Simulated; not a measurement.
Results of a calculation; reference values are marked as such.
Dispersion coefficients C6 (hartree bohr^6) between ground-configuration atoms and ions, from the Casimir-Polder integral (3/pi) of alpha_A(iw) alpha_B(iw). Level of theory: non-relativistic Kohn-Sham, LDA (Slater exchange, VWN5 correlation), spin-unpolarised, spherical densities, point nucleus (a radial shooting solver on a logarithmic mesh with Libxc functionals). Response by self-consistent Sternheimer equations with the Hartree and adiabatic LDA kernel. For heavy and open-shell atoms this level of theory can miss by tens of per cent.

\begin{tabular}{lrrrrrrrrr}
C6 & W+ & Mo+ & Mg+ & Db+ & No3+ & Ac & Os & Cf2+ & Lu3+ \\ \hline
W+ & 363.6 &  &  &  &  &  &  &  &  \\
Mo+ & 228.6 & 147.9 &  &  &  &  &  &  &  \\
Mg+ & 204.4 & 123.1 & 121.6 &  &  &  &  &  &  \\
Db+ & 549.9 & 340.0 & 316.1 & 838.8 &  &  &  &  &  \\
No3+ & 101.8 & 71.18 & 47.95 & 144.5 & 43.50 &  &  &  &  \\
Ac & 1251 & 737.1 & 764.0 & 1956 & 274.4 & 5021 &  &  &  \\
Os & 548.2 & 339.1 & 315.1 & 836.2 & 143.6 & 1951 & 833.9 &  &  \\
Cf2+ & 142.4 & 98.20 & 68.99 & 204.1 & 56.94 & 396.9 & 203.1 & 75.51 &  \\
Lu3+ & 72.63 & 50.86 & 34.11 & 103.0 & 31.24 & 195.1 & 102.3 & 40.85 & 22.44 \\
\end{tabular}

Static polarisabilities (bohr^3): W+ ([Xe] 4f14 5d4 6s1) 43.33, Mo+ ([Kr] 4d5) 22.79, Mg+ ([Ne] 3s1) 29.77, Db+ ([Rn] 5f14 6d2 7s2) 71.53, No3+ ([Rn] 5f13) 6.230, Ac ([Rn] 6d1 7s2) 246.9, Os ([Xe] 4f14 5d6 6s2) 71.56, Cf2+ ([Rn] 5f10) 9.462, Lu3+ ([Xe] 4f14) 4.414. The combination rule 2 Ca Cb / ((alpha_b/alpha_a) Ca + (alpha_a/alpha_b) Cb) gives 185.8 for Db+-Cf2+, against 204.1 from the integral.

Timing: 9 timed runs behind this took 0.36 to 2.3 s of wall time each (median 1.7 s), on one thread (processor not recorded).
